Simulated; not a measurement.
All-electron atom: Bh+ in [Rn] 5f13 6d5 7s2 (not the ground configuration).

Method: Dirac Kohn-Sham, PBE, spin-unpolarised, spherical densities, point nucleus; open shells fill j = l - 1/2 first; computed with a radial shooting solver on a logarithmic mesh with Libxc functionals.

Energy parts (hartree):
| part | energy |
|---|---|
| total | -41883.9290 |
| kinetic | 57886.8392 |
| electron-nucleus | -114220.1932 |
| Hartree | 15091.0816 |
| exchange-correlation | -641.6566 |

Orbitals (lengths in bohr, moments of r in powers of bohr; r(max) is where P^2 peaks):
orbital  occ.  eigenvalue (hartree)    r(max)      <r^2>
1s1/2       2             -6254.072  0.005883  0.0001634
2s1/2       2             -1243.400   0.03761   0.002346
2p1/2       2             -1202.923   0.02535   0.001551
2p3/2       4             -893.4812   0.03652   0.002705
3s1/2       2             -328.8533    0.1077    0.01541
3p1/2       2             -310.8217   0.09869    0.01362
3p3/2       4             -236.7518    0.1205    0.01962
3d3/2       4             -210.6986   0.09143    0.01444
3d5/2       6             -197.3913   0.09686    0.01597
4s1/2       2             -91.66088    0.2386    0.06965
4p1/2       2             -83.26890    0.2337    0.06828
4p3/2       4             -62.55879    0.2740    0.09295
4d3/2       4             -50.07119    0.2601    0.08906
4d5/2       6             -46.58609    0.2707    0.09624
4f5/2       6             -30.15572    0.2230    0.08406
4f7/2       8             -29.15101    0.2275    0.08727
5s1/2       2             -22.91404    0.4791     0.2751
5p1/2       2             -19.33147    0.4864     0.2895
5p3/2       4             -13.62887    0.5639     0.3924
5d3/2       4              -8.56903    0.5878     0.4542
5d5/2       6              -7.74345    0.6105     0.4927
5f5/2       6              -1.92548    0.6773     0.7690
5f7/2       7              -1.77090    0.6910     0.8096
6s1/2       2              -4.06010    0.9704      1.213
6p1/2       2              -2.87203     1.032      1.437
6p3/2       4              -1.80828     1.233      2.130
6d3/2       4              -0.54997     1.546      4.243
6d5/2       1              -0.47548     1.642      4.902
7s1/2       2              -0.56076     2.321      7.884

The highest occupied level is 6d5/2 at -12.938 eV. The density falls to 0.001 e/bohr^3 at r = 4.33 bohr. Summed over all electrons, <r^2> = 72.31 bohr^2, which gives a Langevin (diamagnetic) susceptibility term of -57.3 x 10^-6 cm^3/mol.

Run time: the calculation behind this took 0.31 s of wall time on one thread (processor not recorded).
